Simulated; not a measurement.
Reaction (ligand exchange at the Si–N bond): `CC[SiH](N)F` + H₂S → `CC[SiH](F)S` + NH₃

Calculated with an electronic-structure code (gas phase, PBE0-D4/def2-TZVP geometries, no zero-point term in ΔE). CBS: MP2 limit from def2 TZ/QZ plus the TZ coupled-cluster correction, frozen cores. This one scheme is used for every species. DFT in def2-TZVPP. HSE06 is defined as in plane-wave codes. Each species was taken in one conformer, which may not be the lowest.

(1) Is it downhill or uphill in electronic energy at CCSD(T)/CBS, and by how much? (Estimate.)

(2) What do these levels give: PBE-D4, HSE06, SCS-MP2/def2-TZVPP, CCSD/def2-TZVPP, MP2/def2-QZVPP, CCSD/CBS(def2)? (Best estimate.)

Largest T1 diagnostic among the species: 0.011.

## Answers

(1) The program gave: Nearly level: ΔE = +2.3 kJ/mol.

(2) Computed: PBE-D4 -6.1, HSE06 -1.7, SCS-MP2/def2-TZVPP 5.4, CCSD/def2-TZVPP 7.5, MP2/def2-QZVPP 0.7, CCSD/CBS(def2) 5.0 kJ/mol.

Leaving LDA and LC-ωPBE aside and taking each functional with its dispersion term where it has one, the values, not all of them listed here, spread over 16.7 kJ/mol, from revPBE-D4 to CAM-B3LYP-D4. LDA lies +7.3 kJ/mol from PBE without D4. From BLYP to BHLYP (50 % exact exchange), in def2-TZVPP and without D4, ΔE moves by +6.4 kJ/mol.

Wall-clock times of runs on species here (3 to 13 atoms): revPBE-D4/def2-TZVPP single point (4 runs), 0.15 to 2.4 s each; CCSD(T)/def2-TZVPP single point (4 runs), 0.3 s to 4.3 min each. They ran on 2 to 4 threads of AMD EPYC 7R13 or Arm Neoverse V2 (where recorded). Some hosts were shared with other jobs. The program was a development build.
